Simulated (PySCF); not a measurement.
Ligands exchanged one at a time, Sn OCH3-SH. All species are isolated molecules in the gas phase. One relaxed conformer stands for each flexible species; it need not be the lowest. Strings in code marks are SMILES.

The HOMO–LUMO gap from two functionals at the same geometries (PBE0-D3(BJ)/def2-SVP), both in PySCF: PBE-D3(BJ)/def2-TZVP and ωB97X-D3(BJ)/def2-TZVP. 

```tsv
species	ωB97X-D3(BJ)/def2-TZVP (eV)
0 of 4 OCH3 replaced by SH	11.02
1 of 4 OCH3 replaced by SH	10.68
2 of 4 OCH3 replaced by SH (`C[O][Sn]([SH])([SH])[O]C`)	10.43
3 of 4 OCH3 replaced by SH	10.08
4 of 4 OCH3 replaced by SH (`[SH][Sn]([SH])([SH])[SH]`)	9.91
```

Q: What does PBE-D3(BJ)/def2-TZVP give for each?

A: 
- 0 of 4 OCH3 replaced by SH: 3.69
- 1 of 4 OCH3 replaced by SH: 3.62
- 2 of 4 OCH3 replaced by SH (`C[O][Sn]([SH])([SH])[O]C`): 3.57
- 3 of 4 OCH3 replaced by SH: 3.47
- 4 of 4 OCH3 replaced by SH (`[SH][Sn]([SH])([SH])[SH]`): 3.44
Over these rows, drawn at random from the members with no instability flagged (it was tested for open shells, ions and some series alone), PBE minus ωB97X-D3(BJ): mean -6.87 eV, from -7.33 eV to -6.48 eV.
